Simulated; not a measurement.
Ti III, configuration [Ar] 3d2 (the NIST ground configuration). Calculated with a radial shooting solver on a logarithmic mesh with Libxc functionals: scalar-relativistic Kohn-Sham, LDA (Slater exchange, VWN5 correlation), spin-polarised, spherical densities, finite nucleus; open shells are filled with parallel spins first; Fermi nuclear charge, rms radius 3.5921 fm.

Local quantities along the radius. ELF = 1/(1 + alpha^2) is the electron localisation function; alpha = (tau - tau_W)/tau_unif compares the Pauli kinetic energy density with that of the uniform gas (summed over spins). tau is taken from the large components.

```
   r/bohr * ELF (the largest magnitude, 1, reaches the edge; | marks zero)
 0.002582 |                                                      *
 0.003309 |                                                      *
  0.00424 |                                                      *
 0.005434 |                                                      *
 0.006963 |                                                      *
 0.008923 |                                                      *
  0.01143 |                                                      *
  0.01454 |                                                      *
  0.01863 |                                                      *
  0.02387 |                                                      *
  0.03059 |                                                      *
   0.0392 |                                                     *
  0.05023 |                                                   *
  0.06437 |                                           *
  0.08183 |                          *
   0.1049 |              *
   0.1344 |                 *
   0.1722 |                                *
   0.2207 |                                           *
   0.2828 |                                             *
   0.3624 |                                    *
   0.4606 |           *
   0.5903 |        *
   0.7564 |                                  *
   0.9694 |                                            *
    1.242 |                                          *
    1.592 |                               *
     2.04 |           *
    2.593 |  *
    3.323 |*
    4.258 *
    5.457 *
```

On this mesh the ELF has minima near r = 0.12, 0.52 bohr, which separate the shells, and maxima near 0.28 (0.84), 1.1 (0.83).

Self-consistent cycle (total energy in hartree, residual of the potential): 1: -849.673466, 4e+00; 2: -850.606566, 2e+00; 3: -850.971064, 2e-01; 4: -850.973729, 2e-01; 5: -850.977957, 2e-03; 6: -850.977964, 2e-03; 7: -850.977965, 3e-04; 8: -850.977965, 3e-05; 9: -850.977965, 7e-06; 10: -850.977965, 3e-06; 11: -850.977965, 1e-06; 12: -850.977965, 1e-07; 13: -850.977965, 7e-09; 14: -850.977965, 4e-11.

Cost: the calculation behind this needed 0.16 s of wall time on one thread (processor not recorded).
